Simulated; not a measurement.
Reactions of `[SiH3]O[CH](S)[InH2]`.

Gas-phase electronic energies from the program, PBE0-D4/def2-TZVP geometries. CCSD(T)/CBS is the MP2 limit (def2-TZVPP, def2-QZVPP) plus CCSD(T) − MP2 in def2-TZVPP, frozen cores. This one scheme is used for every species. DFT in def2-TZVPP. B3LYP here is the variant with VWN-RPA as its local correlation; programs differ in this. def2 core potentials past Kr. For In outer-core shells are correlated without core-valence functions, which leaves a few kJ/mol of doubt a bond. One conformer a species, not always the lowest. Close contacts that the SMILES don't draw, and that count in the energies: In···N 2.39 Å in `N[SiH2][NH][InH2]`; S···Al 2.50 Å in `[AlH2][CH](S)O[SiH3]`.

| reaction | PBE-D4 (kcal/mol) | r2SCAN-D4 (kcal/mol) | B3LYP-D4 (kcal/mol) | CCSD(T)/CBS(def2) (kcal/mol) |
| --- | --- | --- | --- | --- |
| `[SiH3]O[CH](S)[InH2]` + H–F → `[F][InH2]` + `[SiH3]OCS` | -20.8 | -23.2 | -23.6 | -20.7 |
| `[SiH3]O[CH](S)[InH2]` + CH₃SH → `C[S][InH2]` + `[SiH3]OCS` | -24.7 | -25.9 | -26.1 | -25.5 |
| `[SiH3]O[CH](S)[InH2]` + H₂ → `[SiH3]OCS` + `[InH3]` | -5.3 | -6.6 | -8.0 | -5.8 |
| `[SiH3]O[CH](S)[InH2]` + `N[SiH2]N` → `N[SiH2][NH][InH2]` + `[SiH3]OCS` | -13.1 | -15.4 | -14.5 | -17.8 |
| `[SiH3]O[CH](S)[InH2]` + `C=C[O][AlH2]` → `C=C[O][InH2]` + `[AlH2][CH](S)O[SiH3]` | 10.8 | 11.7 | 14.0 | 14.2 |
| `[SiH3]O[CH](S)[InH2]` + NH₃ → `[NH2][InH2]` + `[SiH3]OCS` | -6.2 | -7.5 | -8.3 | -7.9 |

Largest T1 diagnostic: 0.017, for `C=C[O][InH2]`.

Wall times of runs on species here (2 to 12 atoms): PBE0-D4/def2-TZVPP single point (15 runs), 0.05 to 25 s each on 2 to 4 threads, plus one NVIDIA H100 GPU for one of the runs; PBE0-D4/def2-TZVP vibrational analysis (14 runs), 0.15 s to 4.5 min each on 2 to 4 threads, plus one NVIDIA H100 GPU for one of the runs. They ran on various AMD EPYC, Arm Neoverse and Intel Xeon processors (where recorded). Some hosts and some GPUs were shared, and the program was a development build.
